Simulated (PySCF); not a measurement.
Al(F)2(Cl)(NH3) (AlClF₂H₃N), SMILES N.[F][Al]([F])[Cl] (of its parts, which are bonded in the computed structure), neutral, multiplicity 1. Atoms are numbered in the order given.

```xyz
8

Al     0.2652     0.2699     0.0000
F      0.8326     0.9423     1.4224
F      0.8326     0.9423    -1.4224
Cl    -0.0803    -1.8217     0.0000
N     -1.6070     1.0091     0.0000
H     -2.3011     0.2570     0.0000
H     -1.7602     1.5894    -0.8295
H     -1.7602     1.5894     0.8295
```
Charge 0, spin multiplicity 1.

The structure is a stationary point at B3LYP-D3(BJ)/def2-SVP.

All values below come from PBE/def2-TZVP run with PySCF.

Atomic charges (e):

| atom | Mulliken | IAO |
|---|---|---|
| Al1 | 0.59 | 1.27 |
| F2 | -0.33 | -0.58 |
| F3 | -0.33 | -0.58 |
| Cl4 | -0.29 | -0.40 |
| N5 | -0.50 | -0.64 |
| H6 | 0.29 | 0.31 |
| H7 | 0.29 | 0.31 |
| H8 | 0.29 | 0.31 |
